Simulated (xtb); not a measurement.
Intended: C5H14O2Si (SMILES CCO[SiH](C)OCC), singlet, geometry from GFN2-xTB, atoms displaced at random by about 0.06 Å a coordinate, xtb 6.7.1 with GFN2-xTB.

Input for xtb:
```
$ xtb mol.xyz --gfn 2 --chrg 0 --uhf 0 --opt --alpb aceotne --json

# file mol.xyz
22

Si     0.05261181    -0.94655060     0.32282792
C     -0.69914074    -2.39241307    -0.79608664
O     -1.05454244    -0.06456769     1.07278922
C     -1.88179782     1.02931897     0.24592698
C     -2.60532132     1.90154321     1.15112643
O      1.30475778    -0.39289390    -0.41515920
C      2.06967594     0.71241402    -0.33520890
C      2.60407517     1.37663185    -1.45496887
H      0.44494283    -1.69124567     1.58856394
H     -0.86016789    -1.86446304    -1.82252599
H     -1.58748619    -2.73312337    -0.33835536
H      0.11811970    -3.12482820    -0.84325655
H     -1.26278051     1.47921078    -0.56207970
H     -2.53421646     0.33115209    -0.34430240
H     -3.11021289     1.38601943     1.92722743
H     -3.19618394     2.58024557     0.56708944
H     -1.75493384     2.54649432     1.59552276
H      1.46832694     1.28812169     0.43022124
H      2.89066171     0.33059661     0.52930758
H      1.73544067     1.70009721    -2.03584783
H      3.24280100     2.05746484    -1.19531238
H      3.13206464     0.58678907    -1.98082662
```

What the program printed (banner, timings and long lists left out):

```
   ID    Z sym.   atoms
    1   14 Si     1
    2    6 C      2, 4, 5, 7, 8
    3    8 O      3, 6
    4    1 H      9-22

           -------------------------------------------------
          |                Calculation Setup                |
           -------------------------------------------------

########################################################################
[ERROR] Program stopped due to fatal error
-2- Could not setup defaults
-1- solv_model_loadInternalParam: solvent: 'aceotne' is not parametrized
########################################################################
```

Find the mistake and give the fix.

The solvent name is misspelt. The program stops before any SCF cycle: `-1- solv_model_loadInternalParam: solvent: 'aceotne' is not parametrized`. Mend: a solvent from the ALPB list, or none as in the mended run.
```diff
-$ xtb mol.xyz --gfn 2 --chrg 0 --uhf 0 --opt --alpb aceotne --json
+$ xtb mol.xyz --gfn 2 --chrg 0 --uhf 0 --opt --json
```
The mended run converges to -27.79680 Eh.
